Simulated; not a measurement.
Ra53+, 35 electrons, occupied as [Ar] 3d10 4s2 4p5.

All-electron calculation, non-relativistic Kohn-Sham, LDA (Slater exchange, Perdew-Wang correlation), spin-unpolarised, spherical densities, point nucleus; relativity is left out, which matters for an element this heavy. Program: a radial shooting solver on a logarithmic mesh with Libxc functionals.

Energy parts (hartree):
| part | energy |
|---|---|
| total | -20964.1368 |
| kinetic | 20960.6647 |
| electron-nucleus | -45567.1044 |
| Hartree | 3921.9217 |
| exchange-correlation | -279.6189 |

Orbitals (lengths in bohr, moments of r in powers of bohr):
| orbital | occ. | eigenvalue (hartree) | <r> |
|---|---|---|---|
| 1s | 2 | -3468.046 | 0.01720 |
| 2s | 2 | -681.6417 | 0.07199 |
| 2p | 6 | -662.3618 | 0.06073 |
| 3s | 2 | -241.8852 | 0.1768 |
| 3p | 6 | -232.8885 | 0.1676 |
| 3d | 10 | -216.4250 | 0.1451 |
| 4s | 2 | -119.3801 | 0.3422 |
| 4p | 5 | -115.3213 | 0.3369 |

The highest occupied level is 4p at -3138.1 eV. Virial ratio -V/T = 2.00017.

Run time: the calculation behind this took 0.06 s (wall time) on one thread (processor not recorded).
